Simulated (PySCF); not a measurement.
C7H12O2, singlet, geometry from GFN2-xTB; PySCF with M062X/STO-3G.

A correct input:

Input for PySCF:
```python
from pyscf import gto, scf, dft

mol = gto.M(
    atom='''
C     3.458922   -0.310802    0.071132
C     2.245508   -0.737188   -0.243785
C     1.039918    0.056053    0.102347
O     1.067109    1.116747    0.678664
O    -0.053732   -0.578984   -0.317277
C    -1.377096   -0.026427   -0.109645
C    -1.505257    1.317351   -0.826628
C    -1.658406    0.119266    1.385638
C    -2.315288   -1.059791   -0.734226
H     4.348399   -0.867631   -0.168851
H     3.583445    0.627255    0.587771
H     2.059860   -1.666739   -0.760049
H    -2.526385    1.679013   -0.744299
H    -0.835228    2.048298   -0.382462
H    -1.254300    1.204511   -1.879366
H    -1.515069   -0.835491    1.887499
H    -2.684103    0.445178    1.533978
H    -0.988171    0.851820    1.826835
H    -2.085667   -1.182019   -1.789484
H    -3.346750   -0.736508   -0.630553
H    -2.192857   -2.020563   -0.241113
''',
    basis='sto-3g',
    charge=0,
    spin=0,
    verbose=4,
)

mf = dft.RKS(mol)
mf.xc = 'm062x'
mf.kernel()
mf.analyze()
```

It converges to -418.99142 Eh.

Edit:
```diff
     basis='sto-3g',
-    charge=0,
+    charge=1,
     spin=0,
```

### Question
Predict the outcome of the edited job.

### Answer
The charge was typed as 1. The program stops before any SCF cycle: `RuntimeError: Electron number 69 and spin 0 are not consistent`.

Edit:
```diff
     atom='''
-C     3.458922   -0.310802    0.071132
-C     2.245508   -0.737188   -0.243785
-C     1.039918    0.056053    0.102347
-O     1.067109    1.116747    0.678664
-O    -0.053732   -0.578984   -0.317277
-C    -1.377096   -0.026427   -0.109645
-C    -1.505257    1.317351   -0.826628
-C    -1.658406    0.119266    1.385638
-C    -2.315288   -1.059791   -0.734226
-H     4.348399   -0.867631   -0.168851
-H     3.583445    0.627255    0.587771
-H     2.059860   -1.666739   -0.760049
-H    -2.526385    1.679013   -0.744299
-H    -0.835228    2.048298   -0.382462
-H    -1.254300    1.204511   -1.879366
-H    -1.515069   -0.835491    1.887499
-H    -2.684103    0.445178    1.533978
-H    -0.988171    0.851820    1.826835
-H    -2.085667   -1.182019   -1.789484
-H    -3.346750   -0.736508   -0.630553
-H    -2.192857   -2.020563   -0.241113
+C     3.45892219   -0.31080172    0.07113207
+C     2.24550772   -0.73718756   -0.24378480
+C     1.03991795    0.05605322    0.10234703
+O     1.06710931    1.11674681    0.67866389
+O    -0.05373192   -0.57898441
+C    -1.37709606   -0.02642729   -0.10964455
+C    -1.50525668    1.31735132   -0.82662763
+C    -1.65840556    0.11926591    1.38563779
+C    -2.31528824   -1.05979067   -0.73422633
+H     4.34839884   -0.86763118   -0.16885130
+H     3.58344454    0.62725456    0.58777080
+H     2.05985958   -1.66673944   -0.76004942
+H    -2.52638464    1.67901276   -0.74429864
+H    -0.83522804    2.04829783   -0.38246223
+H    -1.25429965    1.20451065   -1.87936634
+H    -1.51506904   -0.83549141    1.88749867
+H    -2.68410331    0.44517775    1.53397844
+H    -0.98817147    0.85181966    1.82683543
+H    -2.08566729   -1.18201923   -1.78948370
+H    -3.34675000   -0.73650759   -0.63055272
+H    -2.19285664   -2.02056277   -0.24111255
 ''',
```

### Question
What happens when this is run?

### Answer
The z coordinate of atom 5 was lost. The program stops before any SCF cycle: `ValueError: Coordinates error in O    -0.05373192   -0.57898441`.

Edit:
```diff
 mf.xc = 'm062x'
+mf.grids.level = 0
 mf.kernel()
```

### Question
Predict the outcome of the edited job.

### Answer
grids.level = 0 is too coarse. The run ends without an error, but with the wrong result: -419.23377 Eh against -418.99142 Eh for the correct input (-152.1 kcal/mol). Signs: electrons on the grid 70.001 in place of 70.000.

Edit:
```diff
     charge=0,
-    spin=0,
+    spin=2,
 )
-mf = dft.RKS(mol)
+mf = dft.UKS(mol)
 mf.xc = 'm062x'
```

### Question
Predict the outcome of the edited job.

### Answer
The spin was typed as 2, another state of the same parity. The run ends without an error, but with the wrong result: -418.81572 Eh against -418.99142 Eh for the correct input (110.3 kcal/mol). Signs: electrons (alpha, beta) 36, 34 in place of 35, 35; <S^2> 2.03 in place of 0.00.
